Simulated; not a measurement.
Geometry optimisation, RKS PBE/6-31G* in the program.

Input file:

```yaml
crystal:
  periodic: [false, false, false]
  atoms:
    - { symbol: C, position_ang: [-1.1357, 1.1362, -0.1126] }
    - { symbol: B, position_ang: [-0.5248, -0.2083, -0.5321] }
    - { symbol: C, position_ang: [0.7194, -0.7712, 0.2351] }
    - { symbol: O, position_ang: [0.5454, -0.8655, 1.6146] }
    - { symbol: S, position_ang: [2.1691, 0.3385, 0.0005] }
    - { symbol: H, position_ang: [-0.4492, 2.0174, -0.2571] }
    - { symbol: H, position_ang: [-1.4818, 1.1444, 0.9398] }
    - { symbol: H, position_ang: [-2.0272, 1.3916, -0.7763] }
    - { symbol: H, position_ang: [-0.9974, -0.829, -1.3582] }
    - { symbol: H, position_ang: [2.73248, 0.64676, 1.22196] }
    - { symbol: H, position_ang: [-0.0634, -1.7101, 1.764] }
    - { symbol: H, position_ang: [2.2954, 0.0683, -1.3401] }
basis:
  gaussian: { orbitals: "6-31G*" }
hamiltonian:
  xc: pbe
relax:
  f_tol: 0.02
  max_steps: 50
```

Run as:

```bash
$ dft run input.yaml --threads 2 --pin off --max-ram 3072MiB --backend cpu --events-out ev --progress --plain --runs-dir out
```

Task: Where does it end, and by what steps?

Result: The forces met the threshold. After 26 steps the energy has fallen by 5.787 eV; H12 moved furthest, 1.86 Å. Parted: S5–H12 (1.37 → 3.04 Å). Joined: B2–H12 (2.95 → 1.22 Å).

```json
{"step": "0", "energy less start (eV)": "0.0000", "largest force component (eV/Å)": "2.100", "accepted": "yes"}
{"step": "1", "energy less start (eV)": "-1.2029", "largest force component (eV/Å)": "1.145", "accepted": "yes"}
{"step": "2", "energy less start (eV)": "-1.5201", "largest force component (eV/Å)": "0.872", "accepted": "yes"}
{"step": "3", "energy less start (eV)": "-1.7628", "largest force component (eV/Å)": "1.060", "accepted": "yes"}
{"step": "4", "energy less start (eV)": "-2.0707", "largest force component (eV/Å)": "0.812", "accepted": "yes"}
{"step": "5", "energy less start (eV)": "-2.3592", "largest force component (eV/Å)": "0.561", "accepted": "yes"}
{"step": "6", "energy less start (eV)": "-2.6214", "largest force component (eV/Å)": "0.682", "accepted": "yes"}
{"step": "7", "energy less start (eV)": "-2.8556", "largest force component (eV/Å)": "0.945", "accepted": "yes"}
{"step": "8", "energy less start (eV)": "-3.1115", "largest force component (eV/Å)": "1.188", "accepted": "yes"}
{"step": "9", "energy less start (eV)": "-3.4465", "largest force component (eV/Å)": "1.163", "accepted": "yes"}
{"step": "10", "energy less start (eV)": "-3.9161", "largest force component (eV/Å)": "1.718", "accepted": "yes"}
{"step": "11", "energy less start (eV)": "-4.4988", "largest force component (eV/Å)": "1.817", "accepted": "yes"}
{"step": "12", "energy less start (eV)": "-4.9842", "largest force component (eV/Å)": "1.028", "accepted": "yes"}
{"step": "13", "energy less start (eV)": "-5.3321", "largest force component (eV/Å)": "0.745", "accepted": "yes"}
{"step": "14", "energy less start (eV)": "-5.4739", "largest force component (eV/Å)": "2.022", "accepted": "yes"}
{"step": "15", "energy less start (eV)": "-5.6781", "largest force component (eV/Å)": "0.720", "accepted": "yes"}
{"step": "16", "energy less start (eV)": "-5.7224", "largest force component (eV/Å)": "0.731", "accepted": "yes"}
{"step": "17", "energy less start (eV)": "-5.7604", "largest force component (eV/Å)": "0.461", "accepted": "yes"}
{"step": "18", "energy less start (eV)": "-5.7631", "largest force component (eV/Å)": "0.499", "accepted": "yes"}
{"step": "19", "energy less start (eV)": "-5.7830", "largest force component (eV/Å)": "0.124", "accepted": "yes"}
{"step": "20", "energy less start (eV)": "-5.7851", "largest force component (eV/Å)": "0.055", "accepted": "yes"}
{"step": "21", "energy less start (eV)": "-5.7856", "largest force component (eV/Å)": "0.044", "accepted": "yes"}
{"step": "22", "energy less start (eV)": "-5.7863", "largest force component (eV/Å)": "0.079", "accepted": "yes"}
{"step": "23", "energy less start (eV)": "-5.7869", "largest force component (eV/Å)": "0.035", "accepted": "yes"}
{"step": "24", "energy less start (eV)": "-5.7871", "largest force component (eV/Å)": "0.029", "accepted": "yes"}
{"step": "25", "energy less start (eV)": "-5.7871", "largest force component (eV/Å)": "0.037", "accepted": "yes"}
{"step": "26", "energy less start (eV)": "-5.7872", "largest force component (eV/Å)": "0.012", "accepted": "yes"}
```

```xyz
12
Properties=species:S:1:pos:R:3
C -1.288 0.908 -0.123
B 0.078 0.260 -0.737
C 1.094 -0.153 0.378
O 0.727 -0.358 1.639
S 2.778 -0.465 0.077
H -1.136 1.909 0.322
H -1.822 0.289 0.635
H -2.027 1.033 -0.934
H -0.119 -0.876 -1.210
H 3.091 -0.954 1.313
H -0.236 -0.120 1.662
H 0.643 0.885 -1.623
```

Whether the end is a true minimum wasn't checked by a vibrational analysis.

Run time: 50 s on 2 threads of Arm Neoverse V2 (shared host), peak memory 0.19 GiB.
